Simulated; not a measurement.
Correlation energies from several functionals, in hartree. Species: Hs2+ [Rn] 5f14 6d5 7s1; H 1s1; Ir4+ [Xe] 4f14 5d5. All-electron calculation, non-relativistic Kohn-Sham, exchange-only PBE, spin-polarised, spherical densities, point nucleus. Program: a radial shooting solver on a logarithmic mesh with Libxc functionals. Every spin shell is full or empty, so the densities are truly spherical. Functionals are evaluated on that one density, not self-consistently.

functional     Hs2+           H     Ir4+
PW92        -11.557   -0.021905  -7.7140
Chachiyo    -11.440   -0.021933  -7.6262
PBEsol      -7.7690  -0.0075831  -5.0422
LYP         -5.8870           0  -3.9832
OP (B88)    -5.8054           0  -3.9037
TPSS        -6.9787           0  -4.4981
r2SCAN      -7.0448           0  -4.5439
B95         -8.7513           0  -5.6021

Time and hardware: 3 timed runs behind this needed 0.1 to 0.52 s of wall time each, on one thread (processor not recorded).
